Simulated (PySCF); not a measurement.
A series of substituents X on one scaffold: SiH2(OH)-X. All species are isolated molecules in the gas phase. One relaxed conformer stands for each flexible species; it need not be the lowest. Strings in code marks are SMILES. All members: neutral, multiplicity 1. Level: PBE0-D4/def2-TZVP (PySCF), beside PBE-D3(BJ)/def2-TZVP // PBE0-D4/def2-TZVP (PySCF) at the same geometries. 

```
species                                                          HOMO–LUMO gap, PBE (eV)  HOMO–LUMO gap, PBE0-D4 (eV)
---------------------------------------------------------------  -----------------------  ---------------------------
`O[SiH2][AlH2]` (H–O–Si–Al torsion 42°, O–Si–Al–H torsion 166°)                     3.23                         5.12
`CN(C)[SiH2]O` (C–N–Si–O torsion -73°, N–Si–O–H torsion -68°)                       5.00                         7.16
`C=C[SiH2]O` (C–C–Si–O torsion -6°, C–Si–O–H torsion -73°)                          5.35                         7.49
`[C-]#[N+][SiH2]O` (N–Si–O–H torsion 65°)                                           5.59                     withheld
`O[SiH2]Br` (H–O–Si–Br torsion 58°)                                                 6.32                         8.49
`O[SiH2]O[SiH3]` (H–O–Si–O torsion 72°, O–Si–O–Si torsion 68°)                      6.56                         8.86
```

**Question.** Fit y = a + b·x, y being the HOMO–LUMO gap at the first level, to the 5 complete rows by least squares, with x = the PBE value in eV. Give a, b and the rms residual, and predict the withheld value.

**Answer.** Means of the 5 rows: x̄ = 5.292, ȳ = 7.424 eV. Σ(x − x̄)² = 7.0051 and Σ(x − x̄)(y − ȳ) = 7.7485, so b = 1.106 and a = ȳ − b·x̄ = 1.571 eV. The rms residual is 0.045 eV. At x = 5.59 the line gives 7.75 eV. The run for `[C-]#[N+][SiH2]O` (N–Si–O–H torsion 65°) gave 8.25 eV, so the line is off by 0.50 eV, more than twice the rms residual.

Codes: PySCF.
